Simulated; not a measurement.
Os2+, 74 electrons, occupied as [Xe] 4f14 5d6 (the NIST ground configuration).

Calculated with a radial shooting solver on a logarithmic mesh with Libxc functionals: non-relativistic Kohn-Sham, SCAN, spin-polarised, spherical densities, point nucleus; open shells are filled with parallel spins first (spin-orbit coupling, left out, can overturn this in heavy ions); meta-GGA in the generalised Kohn-Sham scheme; relativity is left out, which matters for an element this heavy.

Energy parts (eV):
total: -443404.37
kinetic: 443293.71
electron-nucleus: -1054697.27
Hartree: 176748.75
exchange-correlation: -8749.56

Orbitals (lengths in bohr, moments of r in powers of bohr; r(max) is where P^2 peaks):
orbital  occ.  eigenvalue (eV)   r(max)
1s up       1        -67499.02  0.01322
1s down     1        -67499.01  0.01322
2s up       1        -11200.68  0.07189
2s down     1        -11200.56  0.07189
2p up       3        -10745.47  0.05587
2p down     3        -10745.32  0.05587
3s up       1        -2608.090   0.1969
3s down     1        -2608.017   0.1969
3p up       3        -2394.092   0.1856
3p down     3        -2394.016   0.1856
3d up       5        -1996.578   0.1466
3d down     5        -1996.441   0.1466
4s up       1        -553.9101   0.4419
4s down     1        -553.6712   0.4420
4p up       3        -462.6683   0.4424
4p down     3        -462.4087   0.4425
4d up       5        -296.8350   0.4377
4d down     5        -296.5130   0.4378
4f up       7         -79.5742   0.4004
4f down     7         -79.0809   0.4003
5s up       1         -93.7179    1.006
5s down     1         -90.6823   0.9985
5p up       3         -66.3859    1.078
5p down     3         -63.0579    1.071
5d up       5         -25.0166    1.326
5d down     1         -21.5256    1.310

The highest occupied level is 5d down at -21.526 eV. Spin moment in Bohr magnetons: 4.

Empty levels of this run are not shown, since the potential may be unsettled where no density lies.

Run time: the run behind this took 0.34 s on one thread (processor not recorded).
